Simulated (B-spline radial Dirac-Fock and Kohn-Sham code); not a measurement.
# How the binding energies of Ac⁷²⁺ add up

System: the Ac⁷²⁺ ion in the configuration [Ne] 3s2 3p5; nuclear rms radius 5.6697 fm (A = 227).

Method: relaxed Dirac-Fock hole states (ΔSCF) with Breit and QED corrections and a finite nucleus. Computed with a radial B-spline solver. Correlation energy is missing from these numbers. Energies are counted from the vacuum level. Subshells whose hole state is unreliable or did not converge are left out.

All terms are in eV, carry their sign (relaxation lowers the binding energy) and add up to the binding energy; ⟨r⟩ is the mean radius of the orbital in the initial state.

```csv
subshell,−ε (Koopmans),relaxation,Breit,self-energy,vacuum polarisation,binding energy,⟨r⟩ (bohr)
1s,113784.1,-38.22,-427.88,-299.33,71.25,113089.9,0.014
2s,26047.8,-8.21,-52.10,-48.95,11.13,25949.6,0.059
2p1/2,25340.0,-11.29,-83.66,-3.86,1.17,25242.4,0.048
3s,10297.9,-1.00,-12.60,-13.15,2.95,10274.1,0.145
3p,9436.5,-1.07,-13.98,-1.61,0.07,9420.0,0.150
```

For the deepest level, K (1s), the Breit terms make up -0.378 % of the binding energy, QED -0.202 % and orbital relaxation -0.034 %.

Going to the tabulated ground configuration of the next ion removes an electron from M2,3 (3p), computed at 9420.0 eV. NIST lists 9120 ± 70 eV as the ionisation energy of this species (theoretical), -299.95 eV from the computed value. Where a p, d or f shell is open in either ion the computed value averages over both j values and all terms, while the table refers to the lowest levels; that difference holds spin-orbit splitting (largest in heavy or highly charged ions), term energies where several electrons share open shells, and correlation, and it can reach 10 % or more.
